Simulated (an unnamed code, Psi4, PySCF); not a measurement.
C4H10Zn, charge -1, doublet, at a GFN2-xTB geometry (such geometries of metal compounds can be far from the true shape) (a state made from the parent by changing its charge; the spin is typed, not shown lowest) (in this run its highest filled SCF level lies above zero, so its values depend strongly on the basis, on diffuse functions most of all). Base run: B3LYP/6-31G* (PySCF).

PySCF was given this input:
```python
from pyscf import gto, scf, dft

mol = gto.M(
    atom='''
Zn   -0.359302    0.195062    0.983192
C     1.785028   -0.893492    0.439566
C     1.507107   -2.043269   -0.518129
H     2.390568   -1.275535    1.279980
H     2.422102   -0.156635   -0.077104
H     0.925813   -1.696768   -1.373880
H     0.930212   -2.831052   -0.024541
H     2.422242   -2.522024   -0.920435
C    -1.546647    0.772631   -1.099106
C    -0.584535    1.534427   -1.999254
H    -2.478865    1.357027   -1.007834
H    -1.829890   -0.164437   -1.606564
H     0.343149    0.975086   -2.128296
H    -0.327191    2.504003   -1.562648
H    -0.984789    1.736691   -3.012891
''',
    basis='6-31g*',
    charge=-1,
    spin=1,
    verbose=4,
)

mf = dft.UKS(mol)
mf.xc = 'b3lyp'
mf.kernel()
```

The same geometry, method and basis name were run in the unnamed code and Psi4 and PySCF, at each program's defaults and at the settings that a row names. The base is PySCF at its defaults. Differences at the defaults can come from grids, fitting, cores and function types together.

| code and settings | ΔE vs base (µEh) | basis functions | E (Eh) | SCF cycles |
|---|---|---|---|---|
| PySCF, defaults (exact integrals, its default grid, spherical functions) | 0.0 | 110 | -1937.47556 | 13 |
| Psi4, defaults (density fitting with its default set, its default grid, Cartesian functions) | -9275 | 119 | -1937.48484 | 13 |
| unnamed code, defaults (factorised integrals, its default grid, Cartesian functions) | -6317 | 116 | -1937.48188 | - |
| PySCF, density fitting with def2-universal-jkfit | -87.4 | 110 | -1937.47565 | 13 |
| PySCF, fine grid | -4.5 | 110 | -1937.47557 | 13 |
| Psi4, exact integrals, spherical functions, fine grid | -0.8 | 110 | -1937.47557 | 16 |
| unnamed code, high accuracy, Cartesian functions as the basis file defines them | -6315 | 116 | -1937.48188 | - |

Open shells are given as the SCF converged; they aren't shown to be the lowest states, and a large step between rows can be another state.
